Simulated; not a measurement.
Pu V, 90 electrons, occupied as [Rn] 5f4.

All-electron calculation, Dirac Kohn-Sham, PBE, spin-unpolarised, spherical densities, finite nucleus; open shells fill j = l - 1/2 first; Fermi nuclear charge, rms radius 5.8948 fm. Program: a radial shooting solver on a logarithmic mesh with Libxc functionals.

Energy parts (eV):
total: -807280.43
kinetic: 998767.12
electron-nucleus: -2089028.22
Hartree: 296495.59
exchange-correlation: -13514.91

Orbitals (lengths in bohr, moments of r in powers of bohr; <r^-3> diverges for s and p1/2; r(max) is where P^2 peaks):
orbital  occ.  eigenvalue (eV)  <r^-3>      <r>      <r^2>    r(max)  small-component weight
1s1/2       2        -121912.0       -  0.01323  0.0002466  0.007818                1.34e-01
2s1/2       2        -22991.30       -  0.05470   0.003618   0.04700                3.17e-02
2p1/2       2        -22214.48       -  0.04413   0.002477   0.03331                3.19e-02
2p3/2       4        -17953.77   38220  0.05463   0.003639   0.04250                2.67e-02
3s1/2       2        -5875.785       -   0.1425    0.02341    0.1328                1.09e-02
3p1/2       2        -5516.027       -   0.1336    0.02096    0.1227                1.09e-02
3p3/2       4        -4528.810    9569   0.1525    0.02705    0.1409                9.36e-03
3d3/2       4        -3953.303    1707   0.1313    0.02024    0.1082                9.26e-03
3d5/2       6        -3755.359    1297   0.1369    0.02186    0.1130                8.88e-03
4s1/2       2        -1547.053       -   0.3092     0.1081    0.2951                3.99e-03
4p1/2       2        -1382.647       -   0.3070     0.1074    0.2907                3.90e-03
4p3/2       4        -1122.441    2555   0.3439     0.1344    0.3258                3.31e-03
4d3/2       4        -859.2804   429.5   0.3398     0.1330    0.3132                3.10e-03
4d5/2       6        -811.7306   317.3   0.3507     0.1415    0.3232                2.96e-03
4f5/2       6        -465.5804   79.41   0.3379     0.1334    0.2735                2.62e-03
4f7/2       8        -452.9549   74.11   0.3432     0.1376    0.2778                2.56e-03
5s1/2       2        -378.8308       -   0.6399     0.4578    0.6098                1.31e-03
5p1/2       2        -313.7052       -   0.6634     0.4943    0.6257                1.22e-03
5p3/2       4        -250.3745   619.8   0.7421     0.6180    0.6975                1.01e-03
5d3/2       4        -154.3464   87.33   0.8240     0.7706    0.7491                8.16e-04
5d5/2       6        -144.8513   63.62   0.8513     0.8224    0.7723                7.71e-04
5f5/2       4         -43.2869   8.142    1.220      1.770    0.9605                3.94e-04
5f7/2       0         -42.0541   7.452    1.246      1.847    0.9781                3.79e-04
6s1/2       2         -88.9224       -    1.383      2.131     1.282                3.35e-04
6p1/2       2         -69.1785       -    1.521      2.586     1.387                2.76e-04
6p3/2       4         -57.7901   108.8    1.721      3.305     1.567                2.18e-04

The highest occupied level is 5f5/2 at -43.287 eV. The density falls to 0.001 e/bohr^3 at r = 3.37 bohr.

Time and hardware: the run behind this took 0.21 s on one thread (processor not recorded).
